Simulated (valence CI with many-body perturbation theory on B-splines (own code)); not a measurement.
# E1 line list for Rn⁵³⁺

Calculated by configuration interaction combined with many-body perturbation theory (CI+MBPT): five valence electrons over a frozen Dirac-Fock core [Ar] 3d10, radial functions for each j: 11 s, 11 p, 10 d, 8 f, 5 g, 2 h, with the one-electron correlation potential Σ1 (screened to all orders), the two-electron term Σ2, the three-electron term Σ3, Breit, model QED; selected single and double excitations, second order for the rest, scaled by the run's own slope (own B-spline code, finite nucleus).

No measured spectrum was set against this ion. As an estimate, large intervals hold to a few tenths of a per cent, small ones and those within an open d or f shell to about a per cent. Among the levels kept, up to 2100 cm⁻¹ of a level comes from second order outside the variational space, and about a tenth of that is noise between levels of different J, which matters for small intervals.

Lines 151 to 200 of 588 in falling wavelength, among levels below 6945.8 × 10³ cm⁻¹, chosen from the strongest by gf and those to the six lowest levels. Wavelengths and rates use the calculated energies. Electric multipoles are in the length gauge with retardation, E1 and E2 with the static RPA response of the core. Weak lines are less certain than strong ones. Lines between different terms over intervals too small for the method are left out, as are lines whose strength nearly cancels. Where a level lies close to another of its J and parity, the split of strength between their lines is uncertain. The highest levels of a list are the least certain.

Levels are named by their leading jj configuration (3d3/2^4 stands for four electrons in 3d with j = 3/2), which in mixed levels can hold well under half, so a name can repeat and another be missing. Letters in brackets count levels of one name in rising energy.

```
λ vac (nm)                               Upper                               Lower   A (s⁻¹)  log gf  Branch %
     5.151          (4s^2 4p3/2^2 4d5/2) J=1/2                (4s^2 4p3/2^3) J=3/2  1.84e+11   -0.83      95.4
     5.144  (4s^2 4p1/2 4p3/2 4f7/2) J=9/2 [b]      (4s^2 4p1/2 4p3/2 4d5/2) J=9/2  1.55e+11   -0.21      33.8
     5.134     (4s^2 4p1/2 4p3/2 4f7/2) J=11/2      (4s^2 4p1/2 4p3/2 4d5/2) J=9/2  3.31e+11    0.20     100.0
     5.130          (4s 4p1/2^2 4d5/2^2) J=3/2  (4s 4p1/2^2 4p3/2 4d5/2) J=5/2 [b]  1.14e+11   -0.74      10.5
     5.123  (4s^2 4p1/2 4p3/2 4d5/2) J=3/2 [a]          (4s^2 4p1/2 4p3/2^2) J=5/2  3.40e+10   -1.27      10.5
     5.112  (4s 4p1/2 4p3/2^2 4d5/2) J=3/2 [a]            (4s 4p1/2 4p3/2^3) J=5/2  1.34e+11   -0.68       8.7
     5.110  (4s^2 4p1/2 4d3/2 4d5/2) J=7/2 [a]      (4s^2 4p1/2 4p3/2 4d3/2) J=7/2  1.03e+11   -0.49      29.9
     5.104  (4s 4p1/2^2 4p3/2 4f5/2) J=7/2 [b]  (4s 4p1/2^2 4p3/2 4d5/2) J=5/2 [a]  4.15e+10   -0.89       2.6
     5.101  (4s 4p1/2^2 4d3/2 4d5/2) J=7/2 [a]      (4s 4p1/2^2 4p3/2 4d3/2) J=7/2  5.08e+10   -0.80      13.8
     5.100  (4s 4p1/2 4p3/2^2 4d5/2) J=1/2 [a]        (4s 4p1/2 4p3/2^3) J=3/2 [a]  1.90e+11   -0.83      15.1
     5.096     (4s 4p1/2^2 4p3/2 4f7/2) J=11/2      (4s 4p1/2^2 4p3/2 4d5/2) J=9/2  3.27e+11    0.18      88.1
     5.094          (4s^2 4p1/2 4d5/2^2) J=3/2      (4s^2 4p1/2 4p3/2 4d5/2) J=1/2  4.64e+11   -0.14      38.6
     5.080  (4s^2 4p1/2 4p3/2 4f7/2) J=9/2 [a]  (4s^2 4p1/2 4p3/2 4d5/2) J=7/2 [a]  3.57e+11    0.14      73.7
     5.079          (4s 4p1/2^2 4d5/2^2) J=7/2  (4s 4p1/2^2 4p3/2 4d5/2) J=5/2 [b]  9.44e+11    0.47      64.2
     5.075          (4s 4p1/2^2 4d5/2^2) J=9/2  (4s 4p1/2^2 4p3/2 4d5/2) J=7/2 [b]  4.34e+11    0.22      31.9
     5.070  (4s 4p1/2 4p3/2^2 4d5/2) J=7/2 [b]            (4s 4p1/2 4p3/2^3) J=5/2  4.38e+10   -0.87       4.3
     5.069  (4s^2 4p1/2 4p3/2 4d5/2) J=5/2 [a]          (4s^2 4p1/2 4p3/2^2) J=5/2  2.11e+11   -0.31      64.9
     5.069          (4s 4p1/2^2 4d5/2^2) J=3/2  (4s 4p1/2^2 4p3/2 4d5/2) J=3/2 [b]  2.27e+11   -0.46      20.8
     5.064  (4s 4p1/2^2 4p3/2 4f7/2) J=9/2 [b]  (4s 4p1/2^2 4p3/2 4d5/2) J=7/2 [a]  3.01e+11    0.06      22.4
     5.062      (4s 4p1/2^2 4d3/2 4d5/2) J=1/2  (4s 4p1/2^2 4p3/2 4d3/2) J=1/2 [b]  3.30e+11   -0.60      55.2
     5.062  (4s^2 4p1/2 4p3/2 4f7/2) J=5/2 [b]  (4s^2 4p1/2 4p3/2 4d5/2) J=5/2 [a]  3.07e+11   -0.15      59.7
     5.061          (4s^2 4p1/2 4d5/2^2) J=5/2  (4s^2 4p1/2 4p3/2 4d5/2) J=3/2 [b]  4.58e+11    0.02      43.8
     5.057      (4s^2 4p1/2 4p3/2 4f7/2) J=3/2  (4s^2 4p1/2 4p3/2 4d5/2) J=5/2 [a]  6.28e+10   -1.02      12.7
     5.055          (4s^2 4p1/2 4d5/2^2) J=3/2  (4s^2 4p1/2 4p3/2 4d5/2) J=3/2 [b]  9.19e+10   -0.85       7.6
     5.047  (4s 4p1/2^2 4p3/2 4f7/2) J=5/2 [b]  (4s 4p1/2^2 4p3/2 4d5/2) J=3/2 [a]  1.40e+11   -0.49      10.7
     5.041  (4s 4p1/2^2 4p3/2 4f7/2) J=9/2 [a]      (4s 4p1/2^2 4p3/2 4d5/2) J=9/2  1.61e+11   -0.21      30.0
     5.038  (4s 4p1/2^2 4d3/2 4d5/2) J=5/2 [b]  (4s 4p1/2^2 4p3/2 4d3/2) J=3/2 [b]  1.63e+11   -0.43      30.9
     5.033  (4s^2 4p1/2 4d3/2 4d5/2) J=7/2 [b]  (4s^2 4p1/2 4p3/2 4d3/2) J=5/2 [b]  6.57e+10   -0.70       2.4
     5.032      (4s^2 4p1/2 4d3/2 4d5/2) J=9/2      (4s^2 4p1/2 4p3/2 4d3/2) J=7/2  1.63e+11   -0.21      82.0
     5.028  (4s^2 4p1/2 4d3/2 4d5/2) J=5/2 [b]  (4s^2 4p1/2 4p3/2 4d3/2) J=3/2 [b]  1.22e+11   -0.56       4.1
     5.023  (4s^2 4p1/2 4p3/2 4f5/2) J=5/2 [a]  (4s^2 4p1/2 4p3/2 4d3/2) J=5/2 [b]  6.43e+10   -0.84       4.3
     5.016  (4s 4p1/2^2 4d3/2 4d5/2) J=3/2 [b]  (4s 4p1/2^2 4p3/2 4d3/2) J=3/2 [b]  2.00e+11   -0.52      41.9
     5.004      (4s^2 4p1/2 4p3/2 4f7/2) J=3/2  (4s^2 4p1/2 4p3/2 4d5/2) J=3/2 [a]  3.43e+11   -0.29      69.1
     5.002          (4s 4p1/2^2 4d5/2^2) J=3/2      (4s 4p1/2^2 4p3/2 4d5/2) J=1/2  3.92e+11   -0.23      36.0
     4.999          (4s^2 4p1/2 4d5/2^2) J=9/2  (4s^2 4p1/2 4p3/2 4d5/2) J=7/2 [b]  9.87e+11    0.57      82.0
     4.995          (4s^2 4p1/2 4d5/2^2) J=5/2  (4s^2 4p1/2 4p3/2 4d5/2) J=7/2 [b]  1.39e+11   -0.51      13.3
     4.990          (4s^2 4p1/2 4d5/2^2) J=7/2  (4s^2 4p1/2 4p3/2 4d5/2) J=7/2 [b]  6.41e+10   -0.72       3.9
     4.987  (4s^2 4p1/2 4p3/2 4f7/2) J=9/2 [b]  (4s^2 4p1/2 4p3/2 4d5/2) J=7/2 [a]  5.58e+10   -0.68      12.2
     4.985          (4s 4p1/2^2 4d5/2^2) J=1/2  (4s 4p1/2^2 4p3/2 4d5/2) J=3/2 [b]  5.59e+11   -0.38      52.9
     4.985  (4s^2 4p1/2 4p3/2 4d5/2) J=3/2 [a]          (4s^2 4p1/2 4p3/2^2) J=3/2  2.87e+11   -0.37      88.6
     4.983  (4s^2 4p1/2 4p3/2 4f5/2) J=7/2 [b]  (4s^2 4p1/2 4p3/2 4d5/2) J=7/2 [a]  9.68e+10   -0.54       5.2
     4.983  (4s^2 4p1/2 4d3/2 4d5/2) J=5/2 [b]  (4s^2 4p1/2 4p3/2 4d3/2) J=5/2 [b]  4.57e+10   -0.99       1.5
     4.982      (4s 4p1/2^2 4d3/2 4d5/2) J=9/2      (4s 4p1/2^2 4p3/2 4d3/2) J=7/2  1.29e+11   -0.32      55.8
     4.976  (4s 4p1/2 4p3/2^2 4d5/2) J=5/2 [a]        (4s 4p1/2 4p3/2^3) J=3/2 [a]  4.09e+10   -1.04       3.9
     4.972  (4s 4p1/2^2 4p3/2 4d5/2) J=5/2 [a]          (4s 4p1/2^2 4p3/2^2) J=5/2  3.28e+11   -0.14      51.7
     4.969          (4s^2 4p1/2 4d5/2^2) J=7/2  (4s^2 4p1/2 4p3/2 4d5/2) J=5/2 [b]  1.12e+12    0.52      67.7
     4.969          (4s^2 4p1/2 4d5/2^2) J=3/2  (4s^2 4p1/2 4p3/2 4d5/2) J=5/2 [b]  9.18e+10   -0.87       7.6
     4.968  (4s^2 4p1/2 4d3/2 4d5/2) J=7/2 [a]  (4s^2 4p1/2 4p3/2 4d3/2) J=5/2 [a]  2.05e+11   -0.22      59.3
     4.965  (4s 4p1/2^2 4d3/2 4d5/2) J=7/2 [a]  (4s 4p1/2^2 4p3/2 4d3/2) J=5/2 [a]  2.17e+11   -0.19      59.1
     4.963  (4s 4p1/2^2 4p3/2 4f7/2) J=7/2 [b]  (4s 4p1/2^2 4p3/2 4d5/2) J=5/2 [a]  6.76e+10   -0.70       5.7
```

The calculation behind this took 7.1 min of wall time on one thread of Intel Xeon Platinum 8259CL (Skylake/Cascade Lake). The host was shared, so the time is rough.
